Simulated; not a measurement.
Cf IV, 95 electrons, occupied as [Rn] 5f9. Calculated with a radial shooting solver on a logarithmic mesh with Libxc functionals: scalar-relativistic Kohn-Sham, PBE, spin-polarised, spherical densities, finite nucleus; open shells are filled with parallel spins first (spin-orbit coupling, left out, can overturn this in heavy ions); Fermi nuclear charge, rms radius 5.84 fm (estimated from 0.836 A^(1/3) + 0.57 fm). Some entries of the table are withheld. Estimate them.

orbital  occ.  eigenvalue (hartree)  <1/r> (bohr^-1)  r(max) (bohr)
1s down     1             -4980.111            138.0       0.007212
1s up       1             -4980.111            138.0       0.007212
2s up       1             -955.3838            32.58        0.04370
2s down     1             -955.3830            32.58        0.04370
2p up       3             -775.3223            26.21        0.03806
2p down     3             -775.3216            26.21        0.03806
3s up       1             -246.8574            11.93         0.1242
3s down     1             -246.8327            11.94         0.1242
3p up       3             -197.5908            10.16         0.1286
3p down     3             -197.5646            10.17         0.1286
3d up       5             -158.8554            9.355         0.1055
3d down     5             -158.8347            9.355         0.1055
4s up       1             -65.94883            5.229         0.2757
4s down     1             -65.93324            5.228         0.2758
4p up       3             -49.89101            4.521         0.2978
4p down     3             -49.87821            4.520         0.2978
4d up       5             -35.14418            4.080         0.3003
4d down     5             -35.12981            4.080         0.3003
4f up       7             -20.04569            3.742         0.2576
4f down     7             -20.02233            3.742         0.2577
5s up       1             -15.88334            2.405         0.5639
5s down     1             -15.80808            2.411         0.5632
5p up       3             -10.77905            2.053         0.6300
5p down     3             -10.68223            2.059         0.6289
5d up       5                   (1)              (2)         0.7040
5d down     5                   (3)              (4)         0.7023
6s up       1              -3.15030            1.033          1.180
6s down     1              -3.04981            1.024          1.184
6p up       3              -1.92076           0.8134            (5)
6p down     3              -1.84902           0.8002            (6)
5f up       7              -1.25465            1.185         0.8647
5f down     2              -1.14417            1.170         0.8638

Answer. 
(1) 5d up eigenvalue (hartree): -5.79104
(2) 5d up <1/r> (bohr^-1): 1.722
(3) 5d down eigenvalue (hartree): -5.67740
(4) 5d down <1/r> (bohr^-1): 1.727
(5) 6p up r(max) (bohr): 1.420
(6) 6p down r(max) (bohr): 1.432

The calculation behind this took 1.6 s of wall time on one thread (processor not recorded).
